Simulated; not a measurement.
Consider the redistribution: `C[SiH](F)[SiH2]Cl` + `[OH][Ge][SH]` → `C[SiH](F)[SiH2]S` + `[OH][Ge][Cl]`.

Computed with an electronic-structure code on PBE0-D4/def2-TZVP structures; ΔE is electronic, products minus reactants. CCSD(T)/CBS adds triple-zeta CCSD(T) − MP2 to the extrapolated MP2 energy (def2 sets, frozen cores). DFT in def2-TZVPP. For Ge outer-core shells are correlated without core-valence functions, which leaves a few kJ/mol of doubt a bond. Scalar relativity is left out up to krypton. One conformer a species, not always the lowest.

| level | ΔE (eV) |
| --- | --- |
| PBE-D4 | 0.00 |
| SCS-MP2/def2-TZVPP | 0.03 |

Problem. What does CCSD(T)/CBS give? (Best estimate.)

Solution. Computed: +0.03 eV. The listed levels differ from it by -0.03, 0.00 eV.

Largest T1 diagnostic among the species: 0.015.

CCSD(T)/CBS has its own doubt, a few kJ/mol and more with outer-core shells, so smaller differences from it don't rank the levels.

Wall times of runs on species here: PBE0-D4/def2-TZVP vibrational analysis (3 runs), 52 s to 2.2 min each. They ran on 2 to 4 threads of Intel Xeon at 2.8 GHz (where recorded). Some shared hosts; development build.
